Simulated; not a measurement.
Reactions of `CC(=S)CF`.

Program: an electronic-structure code. Geometries: PBE0-D4/def2-TZVP. ΔE: electronic, gas phase. CCSD(T)/CBS is the MP2 limit (def2-TZVPP, def2-QZVPP) plus CCSD(T) − MP2 in def2-TZVPP, frozen cores. This one scheme is used for every species, atoms too. DFT in def2-TZVPP. No spin–orbit coupling; open shells (•) take unrestricted orbitals. Spin–orbit coupling would lower the free atoms: a little for C, F, S. Bonds to Se are less sure, by a few kJ/mol each and by 10 to 20 or more in all where they break to atoms, as the def2 sets lack core-valence functions. Scalar relativity is left out up to krypton. Each species was taken in one conformer, which may not be the lowest.

```json
{"reaction": "`CC(=S)CF` + `OC(F)(F)F` → `FCOC(F)(F)F` + `CC=S`", "MP2/CBS(def2) (kJ/mol)": "48", "r2SCAN-D4 (kJ/mol)": "42", "CCSD/CBS(def2) (kJ/mol)": "40", "ωB97X-V (kJ/mol)": "36", "CCSD(T)/CBS(def2) (kJ/mol)": "41"}
{"reaction": "`CC(=S)CF` + H₂Se → `CC(=S)[SeH]` + fluoromethane", "MP2/CBS(def2) (kJ/mol)": "-12", "r2SCAN-D4 (kJ/mol)": "-4", "CCSD/CBS(def2) (kJ/mol)": "2", "ωB97X-V (kJ/mol)": "7", "CCSD(T)/CBS(def2) (kJ/mol)": "-2"}
{"reaction": "`CC(=S)CF` + NH₃ → `NC(=S)CF` + CH₄", "MP2/CBS(def2) (kJ/mol)": "-55", "r2SCAN-D4 (kJ/mol)": "-72", "CCSD/CBS(def2) (kJ/mol)": "-53", "ωB97X-V (kJ/mol)": "-65", "CCSD(T)/CBS(def2) (kJ/mol)": "-53"}
{"reaction": "`CC(=S)CF` + HCl → `CC(=S)CCl` + H–F", "MP2/CBS(def2) (kJ/mol)": "-38", "r2SCAN-D4 (kJ/mol)": "-11", "CCSD/CBS(def2) (kJ/mol)": "-22", "ωB97X-V (kJ/mol)": "-11", "CCSD(T)/CBS(def2) (kJ/mol)": "-26"}
{"reaction": "`CC(=S)CF` + BH₃ → `BCC(C)=S` + H–F", "MP2/CBS(def2) (kJ/mol)": "-118", "r2SCAN-D4 (kJ/mol)": "-98", "CCSD/CBS(def2) (kJ/mol)": "-105", "ωB97X-V (kJ/mol)": "-91", "CCSD(T)/CBS(def2) (kJ/mol)": "-107"}
{"reaction": "`CC(=S)CF` + H₂S → `FCC(=S)S` + CH₄", "MP2/CBS(def2) (kJ/mol)": "-23", "r2SCAN-D4 (kJ/mol)": "-28", "CCSD/CBS(def2) (kJ/mol)": "-8", "ωB97X-V (kJ/mol)": "-11", "CCSD(T)/CBS(def2) (kJ/mol)": "-14"}
{"reaction": "`CC(=S)CF` + H₂O → `OCF` + `CC=S`", "MP2/CBS(def2) (kJ/mol)": "41", "r2SCAN-D4 (kJ/mol)": "30", "CCSD/CBS(def2) (kJ/mol)": "32", "ωB97X-V (kJ/mol)": "25", "CCSD(T)/CBS(def2) (kJ/mol)": "34"}
{"reaction": "`CC(=S)CF` → `CC=S` + `[CH]F`", "MP2/CBS(def2) (kJ/mol)": "414", "r2SCAN-D4 (kJ/mol)": "410", "CCSD/CBS(def2) (kJ/mol)": "380", "ωB97X-V (kJ/mol)": "391", "CCSD(T)/CBS(def2) (kJ/mol)": "384"}
{"reaction": "`CC(=S)CF` → 3 C• + F• + 5 H• + S•", "MP2/CBS(def2) (kJ/mol)": "3972", "r2SCAN-D4 (kJ/mol)": "3917", "CCSD/CBS(def2) (kJ/mol)": "3821", "ωB97X-V (kJ/mol)": "3901", "CCSD(T)/CBS(def2) (kJ/mol)": "3891"}
{"reaction": "`CC(=S)CF` + CH₃NH₂ → `CNC(C)=S` + fluoromethane", "MP2/CBS(def2) (kJ/mol)": "-54", "r2SCAN-D4 (kJ/mol)": "-61", "CCSD/CBS(def2) (kJ/mol)": "-48", "ωB97X-V (kJ/mol)": "-55", "CCSD(T)/CBS(def2) (kJ/mol)": "-49"}
```

Largest T1 diagnostic: 0.018, for `[CH]F`.

Wall-clock times of runs on species here (2 to 12 atoms): PBE0-D4/def2-TZVPP single point (22 runs), 0.15 to 4.5 s each on 2 to 4 threads; r2SCAN-D4/def2-TZVPP single point (22 runs), 0.45 to 7.5 s each on 2 to 4 threads; PBE0-D4/def2-TZVP relaxation (22 runs), 0.6 to 53 s each on 2 to 4 threads; CCSD(T)/def2-QZVPP single point (10 runs), 0.75 to 16 s each on 2 threads; PBE0-D4/def2-TZVP vibrational analysis (19 runs), 0.8 s to 3 min each on 2 to 4 threads; MP2/def2-QZVPP single point (12 runs), 4.3 to 38 s each on 2 to 4 threads. They ran on various AMD EPYC and Arm Neoverse processors (where recorded). Some hosts were shared, and the program was a development build.
